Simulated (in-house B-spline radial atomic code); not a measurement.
# Response and correlation of Fr LXXXVI (Fr85+)

Closed shell 1s2. Computed with a B-spline radial code for spherical atoms: Dirac-Hartree-Fock, relativistic RPA (time-dependent Dirac-Hartree-Fock) for the response and second-order many-body perturbation theory for correlation, no-pair Dirac-Coulomb Hamiltonian, finite nucleus.

Command:
```bash
python run_mb.py task.json out
```
Settings (nuclear radius in fm, box in bohr, cutoff in hartree):
```
basis_form          2
Z                   87
core_configuration  1s2
rms_radius          5.6951
mass_number         223
speed_of_light      137.036
box_radius          1.275
lmax                7
intervals           53
virtual_cutoff      189225.0
```

Run time, properties included: 0.2 s on 1 thread of Arm Neoverse V1, on a shared host.

```json
{"multipole (bohr³, bohr⁵, bohr⁷)": "dipole", "uncoupled": "9.7015e-08", "coupled RPA": "9.768e-08"}
{"multipole (bohr³, bohr⁵, bohr⁷)": "quadrupole", "uncoupled": "3.5812e-11", "coupled RPA": "?"}
{"multipole (bohr³, bohr⁵, bohr⁷)": "octupole", "uncoupled": "3.7092e-14", "coupled RPA": "3.7227e-14"}
```

Problem. What is the coupled quadrupole polarisability?

Solution. 3.5993e-11 atomic units, +1 % against the uncoupled value.

Problem. Which subshells carry the dipole polarisability?

Solution. 1s1/2 100.0 %.

Problem. What does the dipole shielding factor come to?

Solution. The dipole shielding factor is 0.023, against the exact N/Z = 2/87 = 0.023 of the non-relativistic theorem.

Dipole polarisability at imaginary frequency:

```tsv
u (Eh)	α(iu) (bohr³)
0	9.768e-08
16	9.768e-08
39.9	9.767e-08
79.8	9.763e-08
120	9.756e-08
160	9.748e-08
239	9.723e-08
319	9.688e-08
399	9.644e-08
558	9.528e-08
798	9.291e-08
1200	8.756e-08
1600	8.113e-08
2390	6.747e-08
3990	4.431e-08
7980	1.77e-08
```

Problem. What dispersion coefficients follow for two such ions (the dispersion part alone)?

Solution. C6 = (3/π)∫α(iu)²du = 2.605e-11 hartree·bohr⁶ and C8 = 5.478e-14 hartree·bohr⁸.

Lowest J = 1 odd-parity excitations:

| energy (eV) | oscillator strength | leading channel | weight |
| --- | --- | --- | --- |
| 85111 | 0.208 | 1s1/2 → p1/2 | 1.0 |
| 88493 | 0.447 | 1s1/2 → p3/2 | 1.0 |
| 101730 | 0.0319 | 1s1/2 → p1/2 | 1.0 |
| 102730 | 0.0941 | 1s1/2 → p3/2 | 1.0 |

Second-order correlation energy by the highest angular momentum of the excited pair (hartree): s -0.02407, p -0.02592, d -0.003556, f -0.0009926, g -0.0003881, h -0.0001833, i -9.018e-05, k -5.304e-05.

Problem. What is the second-order correlation energy at the partial-wave limit?

Solution. The listed waves sum to -0.055248 hartree; extrapolating the increments as (l + 1/2)⁻⁴ gives -0.055356 hartree, -0.753 eV per electron.
